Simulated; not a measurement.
The numbers below are computed, except where a source is named.
Question: The mean radii <r> (bohr) of the occupied orbitals of an atom or ion are listed with their occupations. Code: a radial shooting solver on a logarithmic mesh with Libxc functionals. Model: Dirac Kohn-Sham, PBEsol, spin-unpolarised, spherical densities, finite nucleus; Fermi nuclear charge, rms radius of each element as measured or else 0.836 A^(1/3) + 0.57 fm.

orbital  occ.       <r>
1s1/2       2  0.009829
2s1/2       2   0.04029
2p1/2       2   0.03122
2p3/2       4   0.04461
3s1/2       2    0.1068
3p1/2       2   0.09864
3p3/2       4    0.1225
3d3/2       4    0.1044
3d5/2       6    0.1109
4s1/2       2    0.2293
4p1/2       2    0.2246
4p3/2       4    0.2682
4d3/2       4    0.2595
4d5/2       6    0.2711
4f5/2       6    0.2504
4f7/2       8    0.2558
5s1/2       2    0.4538
5p1/2       2    0.4609
5p3/2       4    0.5467
5d3/2       4    0.5783
5d5/2       6    0.6041
6s1/2       2    0.9307
6p1/2       2    0.9937
5f5/2       6    0.7032
5f7/2       8    0.7203
6p3/2       4     1.232
6d3/2       4     1.665
7s1/2       2     2.456
6d5/2       6     1.825

Name the element and its charge. Open shells, if any, are shared by 2j + 1.

Answer: Z = 112, copernicium, charge 0: Cn in [Rn] 5f14 6d10 7s2. The 1s radius gives Z: for a bare nucleus <r> = (2 gamma + 1)/(2Z) with gamma = sqrt(1 - (Z/c)^2), 0.009609 bohr for Z = 112, and screening makes it slightly larger (0.009829 here). The occupations add up to 112, and the charge is Z minus that.

Time and hardware: the calculation behind this took 0.28 s on one thread of Arm Neoverse N1. The host was shared with other jobs.
